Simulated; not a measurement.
Ideal-gas functions of C2H4AlFSi (`[F][Al]1[CH]=[C]1[SiH3]`) at 400 K and 1 bar, from a frequency run at PBE0-D4/def2-TZVP.

Molar mass 102.12 g/mol, point group Cs (symmetry number 1), electronic degeneracy 1, moments of inertia 45.593, 378.782, 418.524 u Å². Harmonic wavenumbers (cm⁻¹, unscaled): 98, 122, 164, 234, 261, 392, 638, 650, 657, 884, 886, 921, 939, 941, 1003, 1133, 1435, 2200, 2220, 2220, 3116.

Use S(trans) = R[1.5 ln M + 2.5 ln T − 1.1517]; rotational temperatures θ = 24.2544 K / I; S(rot) = R[ln(√π/σ · √(T³/θAθBθC)) + 1.5]; for each mode x = 1.438777 ν̃/T, S = R[x/(eˣ − 1) − ln(1 − e⁻ˣ)] and H = RT x/(eˣ − 1); 1 cm⁻¹ = 0.0119627 kJ/mol; R = 8.31446 J/(mol·K).

Q: By hand: the entropy, in J/(mol·K).

A: Translation 172.7. Rotation: θ = 0.532, 0.064, 0.058 K, giving 117.8. Vibration, mode by mode: 17.03, 15.23, 12.82, 9.99, 9.14, 6.11, 3.02, 2.92, 2.86, 1.50, 1.49, 1.35, 1.28, 1.27, 1.06, 0.73, 0.30, 0.03, 0.03, 0.03, 0.00, in all 88.2. Electronic 0.0. Sum 378.7 J/(mol·K).

Q: By hand: H − E and G − E in kJ/mol, counted from the electronic energy.

A: Zero-point energy ½ × 21114 × 0.0119627 = 126.3; thermal vibration 18.8; translation, rotation and pV give 4 RT = 13.3. H − E = 158.4 kJ/mol, and G − E = 158.4 − 400 × 378.7/1000 = 6.9 kJ/mol.

Vibration gives 23 % of the entropy, 32.3 J/(mol·K) of it from the modes under 150 cm⁻¹: soft modes count most, and the harmonic formula is weakest for them.

Wall-clock times of runs on this molecule (9 atoms): PBE0-D4/def2-TZVP relaxation, 63 s; PBE0-D4/def2-TZVP vibrational analysis, 3.5 min. They ran on 2 threads of Arm Neoverse V1. The hosts were shared, and the program was a development build.
